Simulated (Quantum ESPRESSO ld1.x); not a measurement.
Results of a calculation; reference values are marked as such.
Task: Cm V, configuration [Xe] 4f14 5d10 5f6 6s1.5 6p6 7s0.5 (fractional occupations, a model configuration). Level of theory: Dirac Kohn-Sham, relativistic LDA (MacDonald-Vosko exchange, VWN5 correlation), spin-unpolarised, spherical densities, point nucleus; open shells fill j = l - 1/2 first (ld1.x of Quantum ESPRESSO 7.5). Some entries of the table are withheld. Estimate them.

| orbital | occ. | eigenvalue (eV) | <r^2> (bohr^2) | <r> (bohr) |
|---|---|---|---|---|
| 1s1/2 | 2 | -127646 | 0.0002333 | 0.01285 |
| 2s1/2 | 2 | -24289.4 | 0.003413 | 0.05308 |
| 2p1/2 | 2 | -23450.7 | 0.002332 | 0.04277 |
| 2p3/2 | 4 | -18784.6 | 0.003491 | 0.05350 |
| 3s1/2 | 2 | -6254.89 | 0.02209 | (1) |
| 3p1/2 | 2 | -5875.32 | 0.01976 | 0.1297 |
| 3p3/2 | 4 | -4786.40 | 0.02582 | 0.1490 |
| 3d3/2 | 4 | -4199.57 | 0.01923 | (2) |
| 3d5/2 | 6 | -3982.89 | 0.02083 | (3) |
| 4s1/2 | 2 | -1667.74 | 0.1014 | 0.2995 |
| 4p1/2 | 2 | -1494.78 | 0.1006 | 0.2971 |
| 4p3/2 | 4 | -1204.24 | 0.1272 | 0.3346 |
| 4d3/2 | 4 | -932.796 | 0.1249 | 0.3292 |
| 4d5/2 | 6 | -879.885 | 0.1331 | 0.3402 |
| 4f5/2 | 6 | -520.621 | 0.1233 | (4) |
| 4f7/2 | 8 | -506.266 | 0.1272 | (5) |
| 5s1/2 | 2 | -414.185 | 0.4226 | 0.6146 |
| 5p1/2 | 2 | -344.694 | 0.4543 | 0.6359 |
| 5p3/2 | 4 | -271.689 | 0.5742 | 0.7152 |
| 5d3/2 | 4 | -170.337 | 0.7043 | 0.7878 |
| 5d5/2 | 6 | -159.333 | 0.7536 | 0.8149 |
| 6s1/2 | 1.5 | -96.8532 | 1.946 | 1.322 |
| 6p1/2 | 2 | -75.4524 | 2.350 | 1.450 |
| 6p3/2 | 4 | -62.1793 | 3.052 | 1.653 |
| 5f5/2 | 6 | -49.6443 | 1.506 | 1.127 |
| 5f7/2 | 0 | -48.0888 | 1.573 | 1.151 |
| 7s1/2 | 0.5 | -33.6621 | 8.857 | 2.829 |

Result: 
(1) 3s1/2 <r> (bohr): 0.1384
(2) 3d3/2 <r> (bohr): 0.1280
(3) 3d5/2 <r> (bohr): 0.1336
(4) 4f5/2 <r> (bohr): 0.3251
(5) 4f7/2 <r> (bohr): 0.3305

Run time: the run behind this took 1.7 s of wall time on one thread (processor not recorded).
